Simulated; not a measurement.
Br$_{3}$In (SMILES [Br][In]([Br])[Br]), singlet, at a GFN2-xTB geometry (such geometries of metal compounds can be far from the true shape) (core potentials on In).

Input for the program:
Input:
```yaml
crystal:
  periodic: [false, false, false]
  atoms:
    - {symbol: In, position_ang: [-0.00000000, -0.00000000, -0.00000000]}
    - {symbol: Br, position_ang: [-1.98881671, -1.48844692, -0.19430253]}
    - {symbol: Br, position_ang: [0.00646487, 2.22371074, -1.12413895]}
    - {symbol: Br, position_ang: [1.98235183, -0.73526381, 1.31844148]}
basis:
  gaussian:
    orbitals: def2-SVP
hamiltonian:
  xc: b3lyp
```

Give the number of basis functions at the level B3LYP/def2-SVP run with an electronic-structure code.

122

Estimate the total energy that B3LYP/def2-SVP returns for this input.

-7911.9711 Eh
